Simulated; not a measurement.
Spin states of MoH4, started square planar. Each multiplicity (1, 3) was relaxed separately from this start (or a copy with other small noise):

```xyz
5

Mo     0.0124    -0.0076     0.0304
H      1.8329     0.0191    -0.0447
H     -0.0447     1.8636     0.0384
H     -1.7946     0.0409     0.0037
H     -0.0059    -1.9159    -0.0279
```

Charge 0. Energies are electronic, without zero-point terms. Only these multiplicities were tried. The multiplicity alone is fixed; the spatial state is the one that the search reached.

Results with PBE/def2-TZVP with def2 ECPs (unrestricted):

```
state                          ΔE (kcal/mol)  <S²>  point group                                                           bonding  Hessian
-----------------------------  -------------  ----  -----------  ----------------------------------------------------------------  -------
broken-symmetry M_S = 0 state            8.1  1.00           Cs  same bonds, four-coordinate with largest angles of 115° and 115°  minimum
triplet                                  0.0  2.02           Cs  same bonds, four-coordinate with largest angles of 115° and 115°  minimum
```

- broken-symmetry M_S = 0 state: distances Mo1–H2 1.682 Å, Mo1–H3 1.654 Å, Mo1–H4 1.654 Å, Mo1–H5 1.683 Å; angles at Mo1 59, 68, 68, 110, 115, 115°.
- triplet: distances Mo1–H2 1.685 Å, Mo1–H3 1.658 Å, Mo1–H4 1.658 Å, Mo1–H5 1.685 Å; angles at Mo1 58, 68, 68, 109, 115, 115°.

Spin–orbit coupling is left out, which matters for heavy atoms.
broken-symmetry M_S = 0 state: With <S²> = 1.00, this M_S = 0 solution mixes singlet and triplet and is not a pure singlet.
